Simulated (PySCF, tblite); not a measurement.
Parent: `[CH3:1][CH2:2][CH2:3][CH2:4][PH2+:5][CH3:6]` (charge +1) with C1–C2–C3–C4 -175°, C2–C3–C4–P5 -52°, C3–C4–P5–C6 -164°, [C5H14P]+.

Structures optimised with GFN2-xTB, isolated species. One conformer each, not checked by frequencies here.

```tsv
coordinate of the parent	value
C1–C2	1.523 Å
C2–C3	1.526 Å
C3–C4	1.532 Å
C4–P5	1.812 Å
P5–C6	1.801 Å
C1–C2–C3	111.6°
C2–C3–C4	112.1°
C3–C4–P5	112.5°
C4–P5–C6	111.7°
```

Problem. In one relative the bonds that all share with the parent change as follows (parent's numbers): C3–C4 -0.204, C4–P5 -0.022, P5–C6 +0.001 Å. Which is it?
A. `[CH2:1]=[CH:2][PH2+:3][CH3:4]` (charge +1) with C1–C2–P3–C4 -126°
B. `[CH3:1][PH2+:2][CH2:3][C:4]([CH3:5])([CH3:6])[CH3:7]` (charge +1) with C1–P2–C3–C4 169°

Solution. A. The changes in all of them (Å):

```tsv
SMILES	C3–C4	C4–P5	P5–C6
C=C[PH2+]C	-0.204	-0.022	+0.001
C[PH2+]CC(C)(C)C	+0.015	-0.006	+0.001
```

Atoms are paired thus: C=C[PH2+]C: C3 = C1, C4 = C2, P5 = P3, C6 = C4; C[PH2+]CC(C)(C)C: C2 = C5, C3 = C4, C4 = C3, P5 = P2, C6 = C1.

These are computed values.
